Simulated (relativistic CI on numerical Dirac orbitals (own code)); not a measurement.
# Rg110+: computed level list

These numbers are calculated, not measured: Dirac equation for one electron, model QED (radiative potential, 1s self-energy scaled to tabulated hydrogen-like ionisation energies) (own radial code, finite nucleus).

Configurations in the expansion: 1s, 2s, 2p, 3s, 3p, 3d, 4s, 4p, 4d, 4f, 5s, 5p, 5d, 5f, 5g, 6s, 6p, 6d. Levels of other configurations are missing.

The lowest level is 1s 2S_1/2, with 100 % of that term; Hund's rules for 1s give 2S with J = 1/2, in agreement.

```csv
No.,Configuration,Term,J,E (eV),%,Landé g
1,1s,2S,1/2,0,100,1.460
2,2p,2P°,1/2,153525,100,0.521
3,2s,2S,1/2,153876,100,1.858
4,2p,2P°,3/2,165544,100,1.243
5,3p,2P°,1/2,185982,100,0.605
6,3s,2S,1/2,186083,100,1.942
7,3d,2D,3/2,189556,100,0.758
8,3p,2P°,3/2,189564,100,1.293
9,3d,2D,5/2,190324,100,1.162
10,4p,2P°,1/2,196761,100,0.633
11,4s,2S,1/2,196802,100,1.970
12,4d,2D,3/2,198235,100,0.776
13,4p,2P°,3/2,198238,100,1.311
14,4f,2F°,5/2,198562,100,0.835
15,4d,2D,5/2,198563,100,1.179
16,4f,2F°,7/2,198714,100,1.122
17,5p,2P°,1/2,201520,100,0.646
18,5s,2S,1/2,201541,100,1.982
19,5d,2D,3/2,202259,100,0.785
20,5p,2P°,3/2,202261,100,1.319
21,5f,2F°,5/2,202427,100,0.843
22,5d,2D,5/2,202428,100,1.187
23,5g,2G,7/2,202505,100,0.875
24,5f,2F°,7/2,202505,100,1.130
25,5g,2G,9/2,202551,100,1.098
26,6p,2P°,1/2,204016,100,0.652
27,6s,2S,1/2,204028,100,1.988
28,6d,2D,3/2,204437,100,0.789
29,6p,2P°,3/2,204438,100,1.324
30,6d,2D,5/2,204534,100,1.191
```

Energies count from the lowest computed level; ° marks odd parity.

Timing: a run of the calculation behind this took 1.6 s (wall time) on one thread (processor not recorded).
